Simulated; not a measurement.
All-electron atom: the gadolinium ion Gd11+ in [Kr] 4d10 4f5 5s2.

Calculated with a radial shooting solver on a logarithmic mesh with Libxc functionals: scalar-relativistic Kohn-Sham, BLYP, spin-polarised, spherical densities, finite nucleus; open shells are filled with parallel spins first (spin-orbit coupling, left out, can overturn this in heavy ions); Fermi nuclear charge, rms radius 5.1569 fm.

Energy parts (Ry):
total: -22473.9337
kinetic: 24134.8603
electron-nucleus: -54068.7247
Hartree: 7945.9494
exchange-correlation: -486.0187

Orbitals (lengths in bohr, moments of r in powers of bohr; <r^-3> diverges for s and p1/2; r(90%) holds 90 % of the orbital's charge):
| orbital | occ. | eigenvalue (Ry) | <1/r> | r(90%) | <r^4> | <r^-3> |
|---|---|---|---|---|---|---|
| 1s down | 1 | -3696.653 | 71.64 | 0.0396 | 1.141e-06 | - |
| 1s up | 1 | -3696.652 | 71.64 | 0.0396 | 1.141e-06 | - |
| 2s up | 1 | -622.1952 | 16.62 | 0.144 | 0.0001815 | - |
| 2s down | 1 | -622.1919 | 16.62 | 0.144 | 0.0001815 | - |
| 2p up | 3 | -555.3405 | 15.52 | 0.134 | 0.0001356 | 11430 |
| 2p down | 3 | -555.3386 | 15.52 | 0.134 | 0.0001355 | 11430 |
| 3s up | 1 | -148.9533 | 6.098 | 0.358 | 0.007028 | - |
| 3s down | 1 | -148.7757 | 6.103 | 0.358 | 0.007004 | - |
| 3p up | 3 | -128.2347 | 5.733 | 0.364 | 0.007366 | 2396 |
| 3p down | 3 | -128.0584 | 5.739 | 0.363 | 0.007335 | 2402 |
| 3d up | 5 | -100.8455 | 5.440 | 0.345 | 0.005880 | 323.2 |
| 3d down | 5 | -100.7100 | 5.446 | 0.344 | 0.005844 | 324.0 |
| 4s up | 1 | -41.07765 | 2.590 | 0.787 | 0.1669 | - |
| 4s down | 1 | -40.67872 | 2.588 | 0.788 | 0.1673 | - |
| 4p up | 3 | -34.18831 | 2.389 | 0.840 | 0.2141 | 547.7 |
| 4p down | 3 | -33.79630 | 2.386 | 0.841 | 0.2150 | 546.1 |
| 4d up | 5 | -24.63285 | 2.127 | 0.926 | 0.3112 | 63.20 |
| 4d down | 5 | -24.24930 | 2.123 | 0.928 | 0.3146 | 62.88 |
| 5s up | 1 | -15.61497 | 1.159 | 1.64 | 3.157 | - |
| 5s down | 1 | -15.39433 | 1.148 | 1.65 | 3.254 | - |
| 4f up | 5 | -14.06529 | 1.733 | 1.12 | 0.6620 | 10.38 |
| 4f down | 0 | -13.69241 | 1.722 | 1.14 | 0.6981 | 10.27 |
| 5p up | 0 | -13.44858 | 1.055 | 1.79 | 4.456 | 126.6 |
| 5p down | 0 | -13.25978 | 1.043 | 1.80 | 4.615 | 123.1 |
| 6s up | 0 | -8.37709 | 0.6499 | 2.86 | 30.40 | - |
| 6s down | 0 | -8.31047 | 0.6456 | 2.88 | 31.22 | - |

The highest occupied level is 4f up at -191.37 eV. The electron density at the nucleus is 6.588e+05 e/bohr^3 (large components only). The density falls to 0.001 e/bohr^3 at r = 2.28 bohr.

Timing: the calculation behind this needed 0.22 s of wall time on one thread (processor not recorded).
